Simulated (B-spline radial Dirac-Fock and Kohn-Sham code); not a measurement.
**Pu²¹⁺: scattering cross sections and density moments**

System: Pu²¹⁺ in the configuration [Xe] 4f14 5d5.

Input file task.json (cfg lists n, l and occupation; rrms is the nuclear radius in fm):

```json
{"items": [{
  "Z": 94,
  "q": 21,
  "cfg": [[1, 0, 2], [2, 0, 2], [2, 1, 6], [3, 0, 2], [3, 1, 6], [3, 2, 10], [4, 0, 2], [4, 1, 6], [4, 2, 10], [4, 3, 14], [5, 0, 2], [5, 1, 6], [5, 2, 5]],
  "A": 244,
  "rrms": 5.8948,
  "do": ["scatter"],
  "s": [0.0, 0.06, 0.08, 0.1, 0.13, 0.16, 0.2, 0.24, 0.31, 0.38, 0.48, 0.59, 0.74, 0.93, 1.16, 1.44, 1.8, 2.25, 2.81, 3.51, 4.38, 5.47, 6.83],
  "pz": [0, 0.1, 0.2, 0.3, 0.4, 0.5, 0.6, 0.8, 1.0, 1.2, 1.4, 1.6, 1.8, 2.0, 2.5, 3.0, 4.0, 5.0, 7.0, 10.0, 15.0, 20.0, 30.0, 40.0, 60.0, 100.0],
  "hv_scatter": [1000, 2000, 8047.8, 10000, 17479.3, 20000, 30000, 50000]
}]}
```

Run with: `python xray_run.py task.json out`

Model: Dirac-Fock orbitals of the configuration average with a finite nucleus. Program: a B-spline atomic structure program.

* Sum of ⟨r⟩: 22.80 bohr
* Sum of ⟨r²⟩: 11.77 bohr²
* Sum of ⟨1/r⟩: 800.38 per bohr
* Langevin diamagnetic susceptibility: -9.32 × 10⁻⁶ cm³/mol
* Lamb shielding (α²/3)Σ⟨1/r⟩: 14210 ppm

Coherent scattering is the Thomson cross section weighted by f₀², without anomalous dispersion; incoherent scattering is Klein-Nishina weighted by S. The Lamb formula is the non-relativistic shielding expression. Electron correlation is left out. A dash stands where the photon energy is too low for the approximation behind that column; near and below the binding energies the other columns are rough too.

```
hν (keV)  coherent (b)  incoherent (b)  incoherent per electron (b)
       1          3518               –                            –
       2          3439               –                            –
  8.0478          2403           6.011                       0.0823
      10          2074           7.844                        0.107
 17.4793          1238           13.65                        0.187
      20          1062           15.16                        0.208
      30         635.0           19.75                        0.271
      50         311.3           24.96                        0.342
```

Values without a named source are computed, but for edge energies of neutral atoms, which are taken from tables.
